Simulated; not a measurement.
The osmium ion Os2+, 74 electrons, occupied as [Xe] 4f14 5d6. All-electron calculation, scalar-relativistic Kohn-Sham, PBE, spin-polarised, spherical densities, finite nucleus; open shells are filled with parallel spins first (spin-orbit coupling, left out, can overturn this in heavy ions); Fermi nuclear charge, rms radius 5.4126 fm. Program: a radial shooting solver on a logarithmic mesh with Libxc functionals.

X-ray form factor f0, the Fourier transform of the density (f0(0) = 74):

sin(theta)/lambda (1/angstrom)  f0 (electrons)
0.05                                    73.234
0.1                                     71.103
0.15                                    68.015
0.2                                     64.428
0.25                                    60.709
0.3                                     57.086
0.4                                     50.522
0.5                                     44.965
0.6                                     40.255
0.8                                     32.623
1                                       26.722
1.25                                    21.408
1.5                                     17.984
2                                       14.174

The calculation behind this took 0.27 s on one thread (processor not recorded).
